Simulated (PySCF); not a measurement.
ethylene glycol cation (C₂H₆O₂), SMILES OCCO (connectivity only; charge and spin as stated), charge +1, multiplicity 2. Atoms are numbered in the order given.

```xyz
10

O      1.2196    -0.3135     0.4727
C      0.6502     0.6686    -0.3290
C     -0.8330     0.3462    -0.4236
O     -1.2121    -0.7602     0.2878
H      2.1890    -0.2042     0.5875
H      0.8067     1.7020     0.0876
H      1.1208     0.7152    -1.3490
H     -1.4973     1.2116    -0.1221
H     -1.1855     0.2215    -1.4935
H     -0.3968    -1.1457     0.7219
```
Charge +1, spin multiplicity 2.

Geometry: PBE-D3(BJ)/def2-SVP. The geometry has at least one imaginary mode, so it is a saddle point at that level. The multiplicity is an assumed one; other spin states were not compared. One conformer was computed; it need not be the lowest.

Level of theory: PySCF with PBE/pcH-1.

Unrestricted Kohn–Sham, ⟨S²⟩ = 0.752. Hyperfine tensors hold the contact and dipolar terms, without spin-orbit corrections.

Question: Estimate the hyperfine couplings. (An estimate is asked for; the answer gives what the named calculation found.)

Answer: 
```
nucleus    A(iso) (MHz)  A(iso) (G)  dipolar principal values (MHz)
---------  ------------  ----------  ------------------------------
17O no. 1         -10.2        -3.6               -65.5, 32.2, 33.3
13C no. 2         -20.0        -7.1                -7.1, -6.3, 13.4
13C no. 3         -31.2       -11.1               -12.9, -8.8, 21.8
17O no. 4         -19.7        -7.0              -133.8, 66.3, 67.5
1H no. 5          -13.2        -4.7               -14.4, -6.5, 20.8
1H no. 6          175.6        62.7                -6.9, -4.4, 11.3
1H no. 7          164.9        58.8                -6.9, -4.4, 11.3
1H no. 8          265.4        94.7               -10.2, -6.8, 17.0
1H no. 9          282.1       100.7               -10.2, -7.0, 17.2
1H no. 10         -26.7        -9.5              -24.3, -13.4, 37.6
```

Question: And the g tensor (effective nuclear charges for spin-orbit coupling, GIAO)? (Estimate from the structure and the level; the computed values follow.)

Answer: principal values 2.0021, 2.0077, 2.0111; isotropic 2.0070.
